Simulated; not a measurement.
Reactions of C3H7FGe, SMILES `C[CH](C)[Ge][F]`.

Program: an electronic-structure code. Geometries: PBE0-D4/def2-TZVP. ΔE: electronic, gas phase. CBS: MP2 limit from def2 TZ/QZ plus the TZ coupled-cluster correction, frozen cores. This one scheme is used for every species. DFT in def2-TZVPP. def2 core potentials past Kr. For Ge, Sn, Ti outer-core shells are correlated without core-valence functions, which leaves a few kJ/mol of doubt a bond. Scalar relativity is left out up to krypton. Each species was taken in one conformer, which may not be the lowest.

| reaction | ωB97M-V (kJ/mol) | r2SCAN-D4 (kJ/mol) |
| --- | --- | --- |
| `C[CH](C)[Ge][F]` + `O[SiH3]` → `[F][Ge][O][SiH3]` + `CCC` | -147 | -149 |
| `C[CH](C)[Ge][F]` + `BN(C)C` → `C[N](C)[Ge][F]` + `BC(C)C` | 51 | 43 |
| `C[CH](C)[Ge][F]` + H₂S → `CC(C)S` + `[F][GeH]` | 36 | 39 |
| `C[CH](C)[Ge][F]` + CH₃OH → `C[O][Ge][F]` + `CCC` | -138 | -143 |
| `C[CH](C)[Ge][F]` + NH₃ → `[NH2][Ge][F]` + `CCC` | -108 | -112 |
| `C[CH](C)[Ge][F]` + `[OH][SnH]([OH])[Cl]` → `C[O][SnH]([OH])[Cl]` + `C[CH2][Ge][F]` | 56 | 55 |
| `C[CH](C)[Ge][F]` + H₂ → `[F][GeH]` + `CCC` | -27 | -22 |
| `C[CH](C)[Ge][F]` + `[NH2][GeH]([F])[Cl]` → `C[NH][GeH]([F])[Cl]` + `C[CH2][Ge][F]` | 39 | 38 |
| `C[CH](C)[Ge][F]` + `[OH][Ti]([OH])([OH])[OH]` → `CC(C)[O][Ti]([OH])([OH])[OH]` + `[F][GeH]` | 48 | 48 |
| `C[CH](C)[Ge][F]` + NH₃ → `C[CH](C)[Ge][NH2]` + H–F | 47 | 44 |

(1) Give the CCSD(T)/CBS values in the same order. (An estimate is asked.)

Largest T1 diagnostic: 0.024, for `[OH][Ti]([OH])([OH])[OH]`.

Results:

(1) Computed: -141, 51, 42, -132, -102, 59, -18, 41, 51, 35 kJ/mol.

Wall times of runs on species here (2 to 18 atoms): PBE0-D4/def2-TZVPP single point (24 runs), 0.05 to 7.5 s each on 2 to 8 threads, plus one NVIDIA H100 GPU for one of the runs; PBE0-D4/def2-TZVP vibrational analysis (22 runs), 0.15 s to 5.3 min each on 2 to 8 threads, plus one NVIDIA H100 GPU for one of the runs. They ran on various AMD EPYC, Arm Neoverse and Intel Xeon processors (where recorded). Some hosts and some GPUs were shared, so the times are rough. The program was a development build.
